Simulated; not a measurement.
Reactions of CH$_{6}$FGaOSi (`[OH][Ga]([F])[CH2][SiH3]`).

Isolated molecules relaxed with PBE0-D4/def2-TZVP; ΔE leaves out vibrations. CCSD(T)/CBS adds triple-zeta CCSD(T) − MP2 to the extrapolated MP2 energy (def2 sets, frozen cores). This one scheme is used for every species. Functionals use def2-TZVPP. B3LYP here is the variant with VWN-RPA as its local correlation; programs differ in this. Elements past krypton have def2 core potentials. For Ga, I outer-core shells are correlated without core-valence functions, which leaves a few kJ/mol of doubt a bond. Scalar relativity is left out up to krypton. One conformer a species, not always the lowest. Close contacts that the SMILES don't draw, and that count in the energies: H···Si 1.61 Å in `ClC1[SiH2][SiH2]1`.

```tsv
reaction	ωB97X-V (eV)	PBE0-D4 (eV)	B3LYP-D4 (eV)	ωB97M-V (eV)
`[OH][Ga]([F])[CH2][SiH3]` + H₂O → `[OH][Ga]([OH])[F]` + `C[SiH3]`	-0.51	-0.42	-0.48	-0.47
`[OH][Ga]([F])[CH2][SiH3]` + `OBF` → `FBOC[SiH3]` + `[OH][GaH][F]`	1.12	1.20	1.12	1.16
`[OH][Ga]([F])[CH2][SiH3]` + `C[O][Zn][O]C` → `C[O][Ga]([OH])[CH2][SiH3]` + `C[O][Zn][F]`	-0.08	-0.08	-0.09	-0.08
`[OH][Ga]([F])[CH2][SiH3]` + `C#CCC` → `C[CH2][Ga]([OH])[F]` + `C#CC[SiH3]`	0.21	0.21	0.19	0.21
`[OH][Ga]([F])[CH2][SiH3]` + `FCSS` → `[OH][Ga]([F])[F]` + `[SiH3]CCSS`	-1.03	-1.00	-1.00	-1.01
`[OH][Ga]([F])[CH2][SiH3]` + HI → `[SiH3]CI` + `[OH][GaH][F]`	0.54	0.56	0.53	0.55
`[OH][Ga]([F])[CH2][SiH3]` + `OB[SiH2][AlH2]` → `[OH][Ga]([OH])[F]` + `[AlH2][SiH2]BC[SiH3]`	0.70	0.70	0.72	0.72
`[OH][Ga]([F])[CH2][SiH3]` + `ClC1[SiH2][SiH2]1` → `[OH][Ga]([F])[Cl]` + `[SiH3]CC1[SiH2][SiH2]1`	-1.73	-1.64	-1.58	-1.52
`[OH][Ga]([F])[CH2][SiH3]` + `FC(F)C(Cl)Cl` → `[OH][GaH][CH2][SiH3]` + `FC(F)(F)C(Cl)Cl`	1.27	1.24	1.33	1.25
`[OH][Ga]([F])[CH2][SiH3]` + `BC=O` → `[BH2][Ga]([OH])[F]` + `O=CC[SiH3]`	0.04	0.09	0.08	0.08
```

(1) Give the CCSD(T)/CBS values in the same order. (Best estimate.)

Largest T1 diagnostic: 0.021, for `BC=O`.

Results:

(1) The program gave: -0.39, 1.27, -0.14, 0.22, -1.03, 0.54, 0.72, -1.57, 1.37, 0.13 eV.

Wall-clock times of runs on species here (2 to 15 atoms): PBE0-D4/def2-TZVPP single point (29 runs), 0.2 to 9.6 s each on 2 to 4 threads, plus one NVIDIA H100 GPU for 2 of the runs; PBE0-D4/def2-TZVP vibrational analysis (22 runs), 0.8 s to 3 min each on 2 to 4 threads, plus one NVIDIA H100 GPU for one of the runs. They ran on various AMD EPYC, Arm Neoverse and Intel Xeon processors (where recorded). Some hosts and some GPUs were shared, and the program was a development build.
